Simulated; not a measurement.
Polarisability of neutral lawrencium, [Rn] 5f14 7s2 7p1, at imaginary frequency. Calculated with a radial shooting solver on a logarithmic mesh with Libxc functionals: non-relativistic Kohn-Sham, PBE, spin-unpolarised, spherical densities, point nucleus; relativity is left out, which matters for an element this heavy. Response by self-consistent Sternheimer equations with the Hartree and adiabatic LDA kernel.

w (hartree),alpha1(iw) (bohr^3)
0.00266,199.2
0.0143,195.9
0.0360,179.8
0.0697,144.5
0.118,99.83
0.186,61.50
0.280,36.00
0.413,21.13
0.605,12.79
0.892,7.938
1.35,4.855
2.12,2.777
3.59,1.397
6.94,0.5455
17.5,0.1241

Static values: alpha1 = 199.3 bohr^3 (29.53 angstrom^3; uncoupled 326.2). C6 = 3634, triple-dipole C9 = 517400 atomic units. One-pole (London) frequency 4 C6 / (3 alpha1^2) = 0.122 hartree, against 0.085 for minus the highest occupied eigenvalue. Recommended static value: 320 bohr^3 (Schwerdtfeger and Nagle, 2023 table).

Beside tabulated values, note that spin-unpolarised runs miss the spin-polarisation part of the exchange energy of open shells.

Cost: the calculation behind this needed 2.6 s of wall time on one thread (processor not recorded).
